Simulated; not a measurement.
Gas-phase electronic energies from the program, PBE0-D4/def2-TZVP geometries. CCSD(T)/CBS is the MP2 limit (def2-TZVPP, def2-QZVPP) plus CCSD(T) − MP2 in def2-TZVPP, frozen cores. Functionals use def2-TZVPP. B3LYP here is the variant with VWN-RPA as its local correlation; programs differ in this. Elements past krypton have def2 core potentials. For I, Se outer-core shells are correlated without core-valence functions, which leaves a few kJ/mol of doubt a bond. Scalar relativity is left out up to krypton. One conformer a species, not always the lowest.

Reaction (formal exchange of groups at the Si–F bond): `CO[SiH](F)[Se]C` + `CC(C)I` → `CO[SiH2][Se]C` + `CC(I)CF`

| level | ΔE (kJ/mol) | difference from CCSD(T)/CBS |
| --- | --- | --- |
| PBE-D4 | 220.0 | -18.5 |
| r2SCAN-D4 | 233.3 | -5.2 |
| PBE0-D4 | 226.1 | -12.4 |
| B3LYP-D4 | 229.1 | -9.4 |
| ωB97X-V | 225.8 | -12.7 |
| ωB97M-V | 230.6 | -7.9 |
| B2PLYP | 235.4 | -3.1 |
| PBE | 220.8 | -17.7 |
| r2SCAN | 233.6 | -4.9 |
| PBE0 | 226.9 | -11.6 |
| B3LYP | 230.1 | -8.4 |
| HF/def2-TZVPP | 236.6 | -1.9 |
| MP2/def2-TZVPP | 243.3 | 4.8 |
| SCS-MP2/def2-TZVPP | 237.9 | -0.6 |
| CCSD/def2-TZVPP | 234.4 | -4.1 |
| CCSD(T)/def2-TZVPP | 233.0 | -5.5 |
| HF/def2-QZVPP | 239.1 | 0.6 |
| MP2/def2-QZVPP | 247.4 | 8.9 |
| SCS-MP2/def2-QZVPP | 242.1 | 3.6 |
| HF/CBS(def2) | 239.4 | 0.9 |
| MP2/CBS(def2) | 248.8 | 10.3 |
| CCSD/CBS(def2) | 239.9 | 1.4 |
| CCSD(T)/CBS | 238.5 | 0 |

Largest T1 diagnostic among the species: 0.011.

From PBE to PBE0 (25 % exact exchange), in def2-TZVPP and without D4, ΔE moves by +6.1 kJ/mol.

CCSD(T)/CBS has its own doubt, a few kJ/mol and more with outer-core shells, so smaller differences from it don't rank the levels.

Wall times of runs on species here (11 to 13 atoms): PBE0-D4/def2-TZVPP single point (4 runs), 2.2 to 3.1 s each on 2 to 4 threads, plus one NVIDIA H100 GPU for 2 of the runs; PBE0-D4/def2-TZVP vibrational analysis, 2 min on 4 threads. They ran on AMD EPYC 7R13 or Arm Neoverse V2. The hosts and some GPUs were shared, so the times are rough. The program was a development build.
